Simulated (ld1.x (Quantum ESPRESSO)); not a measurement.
# Pseudopotential generation for Br: PAW, PBE, scalar-relativistic.

Input for ld1.x (Quantum ESPRESSO) 7.5:

```
&input
   title='Br', zed=35., rel=1, dft='PBE', iswitch=3,
   config='[Ar] 3d10 4s2 4p5',
   nld=2, rlderiv=1.85, eminld=-3.0, emaxld=5.0, deld=0.02
 /
 &inputp
   pseudotype=3, lpaw=.true., tm=.true., lloc=-2, rcloc=1.45,
   nlcc=.true., rcore=0.75,
   which_augfun='PSQ', rmatch_augfun_nc=.true.,
   file_pseudopw='Br.UPF', file_wfcaegen='ae.wfc', file_wfcncgen='nc.wfc', file_beta='beta', file_chi='chi', file_wfcusgen='us.wfc'
 /
4
4S  1  0   2.00   0.00  0.90  1.10  0.0
4S  1  0   0.00  -0.45  0.90  1.10  0.0
4P  2  1   5.00   0.00  1.50  1.70  0.0
4P  2  1   0.00   0.65  1.50  1.70  0.0
 &test
   configts(1)='4s2 4p5'
 /
```

Command:

```bash
ld1.x < Br.in > Br.out
```

Output (shortened: banner, matrices, multipoles, cross overlaps and the repeated all-electron block are left out):

```
[... start of the log left out ...]
     Estimated PAW energy = -204.253783 Ryd

     ------------------- End of pseudopotential generation -------------------

     Computing logarithmic derivative in   1.84674

       Warning: n=1, l=0 expected 0 nodes, found 1
       Setting wfc to zero for this iteration
       (This warning will only be printed once per wavefunction)

       Zero norm: self consistency problem; state:  1 (l=  0, j=0.0)
       Zero norm: self consistency problem; state:  1 (l=  0, j=0.0)

       Warning: n=2, l=1 expected 0 nodes, found 1
       Setting wfc to zero for this iteration
       (This warning will only be printed once per wavefunction)

       Zero norm: self consistency problem; state:  1 (l=  0, j=0.0)
       Zero norm: self consistency problem; state:  2 (l=  1, j=0.0)
       Zero norm: self consistency problem; state:  1 (l=  0, j=0.0)
       Zero norm: self consistency problem; state:  1 (l=  0, j=0.0)
       Zero norm: self consistency problem; state:  1 (l=  0, j=0.0)
       Zero norm: self consistency problem; state:  1 (l=  0, j=0.0)
       Zero norm: self consistency problem; state:  2 (l=  1, j=0.0)
       Zero norm: self consistency problem; state:  1 (l=  0, j=0.0)
       Zero norm: self consistency problem; state:  1 (l=  0, j=0.0)
       Zero norm: self consistency problem; state:  2 (l=  1, j=0.0)

 %%%%%%%%%%%%%%%%%%%%%%%%%%%%%%%%%%%%%%%%%%%%%%%%%%%%%%%%%%%%%%%%%%%%%%%%%%%%%%
     Error in routine new_paw_hamiltonian (1):
     negative rho
 %%%%%%%%%%%%%%%%%%%%%%%%%%%%%%%%%%%%%%%%%%%%%%%%%%%%%%%%%%%%%%%%%%%%%%%%%%%%%%

     stopping ...
```

The run stopped because the pseudo-density turned negative during the self-consistent test, most likely because a state had been found with a wrong node count and its wave set to zero before.

The run took about 0.44 s on one core of a shared server CPU.
